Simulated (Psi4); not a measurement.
C3H8N, charge -1, singlet, at a GFN2-xTB geometry (a state made from the parent by changing its charge) (a gas-phase anion, which may not be bound at this level); MP2/STO-3G (Psi4).

Here is a job for Psi4.
```
memory 2 GB

molecule mol {
-1 1
  C    -1.065142    0.874826    0.434757
  C    -0.056314   -0.086347   -0.356376
  C     1.367279    0.353451    0.033859
  N    -0.192816   -1.436814   -0.148502
  H    -0.878204    1.931796    0.219201
  H    -0.959255    0.705549    1.506426
  H    -2.091233    0.638633    0.150053
  H    -0.200068    0.300944   -1.469768
  H     1.523705    1.420902   -0.145040
  H     1.533793    0.139231    1.088265
  H     2.093211   -0.213615   -0.545657
  H    -1.147175   -1.717321   -0.437409
}

set basis sto-3g
set reference rhf
set freeze_core true
set mp2_type conv
set scf_type pk
set puream true
set d_convergence 1e-8

energy('mp2')
print_variables()
```

Q: Predict the main parts of the log of this Psi4 run.

A: 
```
   => Loading Basis Set <=

    Name: STO-3G
    Role: ORBITAL
    Keyword: BASIS

         ---------------------------------------------------------
                                   SCF
               by Justin Turney, Rob Parrish, Andy Simmonett
                          and Daniel G. A. Smith
                              RHF Reference
         ---------------------------------------------------------

  ==> Geometry <==

    Molecular point group: c1
    Full point group: C1

    Geometry (in Angstrom), charge = -1, multiplicity = 1:

       Center              X                  Y                   Z               Mass
    ------------   -----------------  -----------------  -----------------  -----------------
         C           -1.067271543605     0.929685361035     0.441020063041    12.000000000000
         C           -0.058443543605    -0.031487638965    -0.350112936959    12.000000000000
         C            1.365149456395     0.408310361035     0.040122063041    12.000000000000
         N           -0.194945543605    -1.381954638965    -0.142238936959    14.003074004430
         H           -0.880333543605     1.986655361035     0.225464063041     1.007825032230
         H           -0.961384543605     0.760408361035     1.512689063041     1.007825032230
         H           -2.093362543605     0.693492361035     0.156316063041     1.007825032230
         H           -0.202197543605     0.355803361035    -1.463504936959     1.007825032230
         H            1.521575456395     1.475761361035    -0.138776936959     1.007825032230
         H            1.531663456395     0.194090361035     1.094528063041     1.007825032230
         H            2.091081456395    -0.158755638965    -0.539393936959     1.007825032230
         H           -1.149304543605    -1.662461638965    -0.431145936959     1.007825032230

  Running in c1 symmetry.

  Rotational constants: A =      0.29312  B =      0.26827  C =      0.15983 [cm^-1]
  Rotational constants: A =   8787.55830  B =   8042.66101  C =   4791.52793 [MHz]
  Nuclear repulsion =  126.468010479249841

  Charge       = -1
  Multiplicity = 1
  Electrons    = 34
  Nalpha       = 17
  Nbeta        = 17

  ==> Algorithm <==

  SCF Algorithm Type is PK.
  DIIS enabled.
  MOM disabled.
  Fractional occupation disabled.
  Guess Type is SAD.
  Energy threshold   = 1.00e-08
  Density threshold  = 1.00e-08
  Integral threshold = 1.00e-12

  ==> Primary Basis <==

  Basis Set: STO-3G
    Blend: STO-3G
[...]
  @RHF Final Energy:  -170.34676827470349
    Total Energy =                       -170.3467682747034928
  DIE_IF_NOT_CONVERGED          => (empty)
[...]
  WRITER_FILE_LABEL             => (empty)
  ZORA_BASIS_TOLERANCE          => (empty)
  ZORA_NR_DEBUG                 => (empty)
  ZORA_PRUNING_SCHEME           => (empty)
  ZORA_RADIAL_POINTS            => (empty)
  ZORA_SPHERICAL_POINTS         => (empty)

 ==============================================================================
 ==============================================================================
 ==============================================================================

                             MP2
                    Program Written by Ugur Bozkaya,
              Additional Contributions by J. P. Misiewicz

 ==============================================================================
 ==============================================================================
 ==============================================================================

	MO spaces per irreps...

	IRREP   FC    OCC   VIR  FV
	==============================
	   A     4    13    11    0
	==============================

	Cost of iabc is      0 MB
	Cost of abcd is      0 MB
	Switching to the incore algorithm for iabc..
	Switching to the incore algorithm for abcd..

	Computing MP2 energy using SCF MOs (Canonical MP2)...
	==============================================================================
	Nuclear Repulsion Energy (a.u.)    :   126.46801047924984
	SCF Energy (a.u.)                  :  -170.34676827470349
	REF Energy (a.u.)                  :  -170.34676827470349
	Alpha-Alpha Contribution (a.u.)    :    -0.01126159820262
	Alpha-Beta Contribution (a.u.)     :    -0.17176501523097
	Beta-Beta Contribution (a.u.)      :    -0.01126159820262
	Scaled_SS Correlation Energy (a.u.):    -0.00750773213508
	Scaled_OS Correlation Energy (a.u.):    -0.20611801827717
	SCS-MP2 Total Energy (a.u.)        :  -170.56039402511573
	SOS-MP2 Total Energy (a.u.)        :  -170.55288629298065
	SCSN-MP2 Total Energy (a.u.)       :  -170.38640910037674
	SCS-MP2-VDW Total Energy (a.u.)    :  -170.57788909240176
	SOS-PI-MP2 Total Energy (a.u.)     :  -170.58723929602687
	MP2 Correlation Energy (a.u.)      :    -0.19428821163621
	MP2 Total Energy (a.u.)            :  -170.54105648633970
	==============================================================================

  Variable Map:
  ----------------------------------------------------------------------------
[...]
  Array Variable Map:
  ----------------------------------------------------------------------------
[...]
[...]
```
